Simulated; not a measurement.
All-electron atom: Fm4+ in [Rn] 5f10 (the NIST ground configuration).

All-electron calculation, scalar-relativistic Kohn-Sham, BLYP, spin-unpolarised, spherical densities, finite nucleus; Fermi nuclear charge, rms radius 5.89 fm (estimated from 0.836 A^(1/3) + 0.57 fm). Program: a radial shooting solver on a logarithmic mesh with Libxc functionals.

Energy parts (Ry):
total: -69381.6630
kinetic: 84773.9992
electron-nucleus: -178234.5670
Hartree: 25178.8739
exchange-correlation: -1099.9690

Orbitals (lengths in bohr, moments of r in powers of bohr; <r^-3> diverges for s and p1/2):
1s: occ. 2; eigenvalue (Ry) -10482.30; <r^4> 1.239e-07
2s: occ. 2; eigenvalue (Ry) -2028.532; <r^4> 0.00001623
2p: occ. 6; eigenvalue (Ry) -1631.501; <r^4> 0.00001624; <r^-3> 68340
3s: occ. 2; eigenvalue (Ry) -528.1047; <r^4> 0.0005708
3p: occ. 6; eigenvalue (Ry) -419.9548; <r^4> 0.0007307; <r^-3> 17140
3d: occ. 10; eigenvalue (Ry) -337.8489; <r^4> 0.0005717; <r^-3> 1751
4s: occ. 2; eigenvalue (Ry) -143.3932; <r^4> 0.01106
4p: occ. 6; eigenvalue (Ry) -108.1857; <r^4> 0.01610; <r^-3> 4708
4d: occ. 10; eigenvalue (Ry) -76.90839; <r^4> 0.01977; <r^-3> 445.5
4f: occ. 14; eigenvalue (Ry) -45.27733; <r^4> 0.02006; <r^-3> 102.8
5s: occ. 2; eigenvalue (Ry) -35.65564; <r^4> 0.1791
5p: occ. 6; eigenvalue (Ry) -24.33898; <r^4> 0.3037; <r^-3> 1221
5d: occ. 10; eigenvalue (Ry) -13.59871; <r^4> 0.5758; <r^-3> 97.56
6s: occ. 2; eigenvalue (Ry) -7.71254; <r^4> 3.946
6p: occ. 6; eigenvalue (Ry) -4.95348; <r^4> 9.433; <r^-3> 205.3
5f: occ. 10; eigenvalue (Ry) -3.77082; <r^4> 2.961; <r^-3> 12.71

The highest occupied level is 5f at -51.305 eV. Summed over all electrons, <r^2> = 44.64 bohr^2, which gives a Langevin (diamagnetic) susceptibility term of -35.4 x 10^-6 cm^3/mol. For comparison, the ionisation energy in NIST's Atomic Spectra Database is 55 eV (theoretical). In exact Kohn-Sham theory the highest level is minus the ionisation energy, but local and semilocal functionals leave it too shallow, through self-interaction and a potential that decays too fast; potentials with the right tail come closer. The electron density at the nucleus is 1.369e+07 e/bohr^3 (large components only).

Beside tabulated values, note that spin-unpolarised runs miss the spin-polarisation part of the exchange energy of open shells, and scalar-relativistic runs lack spin-orbit coupling.

The run behind this took 0.23 s on one thread (processor not recorded).
